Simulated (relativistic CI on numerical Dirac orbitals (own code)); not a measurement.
**Judd-Ofelt analysis for Cm6+**

Method of calculation: Dirac-Coulomb-Breit CI, separate exchange-only KLI orbitals for each configuration, model QED (radiative potential, 1s self-energy scaled to tabulated hydrogen-like ionisation energies), valence Slater integrals scaled by 0.75 (own radial code, finite nucleus).

Configuration 5f4 alone, in intermediate coupling. Take Ω₂ = 7.17, Ω₄ = 2.78, Ω₆ = 3.75 (10⁻²⁰ cm²) and refractive index n = 1.9 as given. A_ED = 64π⁴e²ν³ n(n² + 2)²/[27h(2J + 1)] Σ Ω_λ |U^λ|², in Gaussian units with ν in cm⁻¹, and A_MD is n³ times the free-ion magnetic-dipole rate; a dash marks a rate that is forbidden or under 2 % of the level's free-ion decay.

Emitting level 5F_2 at 11625 cm⁻¹ (radiative decay alone: multiphonon quenching in a host is left out, and the level can lie too high or too low):

```
  To  ν (cm⁻¹)  U² squared  U⁴ squared  U⁶ squared  Free-ion A(M1) (s⁻¹)
5I_4     11625      0.2658      0.0618      0.0218                     -
5I_5      4304      0.0000      0.1524      0.2410                     -
```

Question: Give the rates, branching ratios and the radiative lifetime.

Answer: The rates are:

| To | λ (nm) | A_ED (s⁻¹) | A_MD (s⁻¹) | β (%) |
| --- | --- | --- | --- | --- |
| 5I_4 | 860 | 3260 | 0 | 97.0 |
| 5I_5 | 2323 | 102 | 0 | 3.0 |

τ_rad = 2.97e-04 s. Computed level positions enter as ν³, so measured ones would change the rates. For the strongest line (860 nm) and an assumed effective width Δλ = 22 nm (300 cm⁻¹), the Füchtbauer-Ladenburg formula σ = λ⁴A/(8πcn²Δλ) gives a peak emission cross-section of 3 × 10⁻²⁰ cm². The line to 5I_4 has a large U² element and is therefore hypersensitive to the surroundings through Ω₂.

Time and hardware: the calculation behind this took 0.27 s (wall time) on one thread (processor not recorded).
